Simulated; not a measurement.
Reactions of C2H6FNSi, SMILES `N=CC(F)[SiH3]`.

Isolated molecules relaxed with PBE0-D4/def2-TZVP; ΔE leaves out vibrations. CCSD(T)/CBS adds triple-zeta CCSD(T) − MP2 to the extrapolated MP2 energy (def2 sets, frozen cores). This one scheme is used for every species, atoms too. For atomizations the MP2-based limit and the directly extrapolated one differ by several kJ/mol either way, and by 10 to 25 for some Ge, Se and Sn compounds, so smaller differences from it don't rank the levels. Open shells (•) are unrestricted, without spin–orbit coupling. Spin–orbit coupling would lower the free atoms: a little for C, F, Si. For Ge outer-core shells are correlated without core-valence functions, so the limit isn't a true one: a few kJ/mol of doubt a bond, and 10 to 20 or more in all where bonds break to atoms. Scalar relativity is left out up to krypton. One conformer a species, not always the lowest. Close contacts that the SMILES don't draw, and that count in the energies: Si···N 2.29 Å in `FC1NC[SiH2]1`.

(1) Order these by ΔE at CCSD(T)/CBS, lowest first. (Best estimate.)
A. `N=CC(F)[SiH3]` + H–F → `N=CC(F)F` + SiH₄
B. `N=CC(F)[SiH3]` → `[CH]F` + `N=C[SiH3]`
C. `N=CC(F)[SiH3]` + `[OH][GeH]([F])[SH]` → `[OH][GeH]([F])[S][SiH3]` + `N=CCF`
D. `N=CC(F)[SiH3]` → `C[SiH2]/N=C/F`
E. `N=CC(F)[SiH3]` → `C[Si]1(F)CN1`
F. `N=CC(F)[SiH3]` + H₂ → `N=CC[SiH3]` + H–F
G. `N=CC(F)[SiH3]` → 2 C• + F• + 6 H• + N• + Si•
H. `N=CC(F)[SiH3]` → `FC1NC[SiH2]1`

Largest T1 diagnostic: 0.018, for `[CH]F`.

## Answers

(1) E (-266.2 kJ/mol), D (-154.0 kJ/mol), F (-133.5 kJ/mol), C (-89.1 kJ/mol), H (-3.4 kJ/mol), A (+28.3 kJ/mol), B (+375.1 kJ/mol), G (+3968.4 kJ/mol).

Wall times of runs on species here (2 to 11 atoms): PBE0-D4/def2-TZVP relaxation (14 runs), 0.15 to 79 s each; PBE0-D4/def2-TZVP vibrational analysis (11 runs), 0.15 s to 2.5 min each. They ran on 2 to 4 threads of various Arm Neoverse and Intel Xeon processors (where recorded). Some hosts were shared, so the times are rough. The program was a development build.
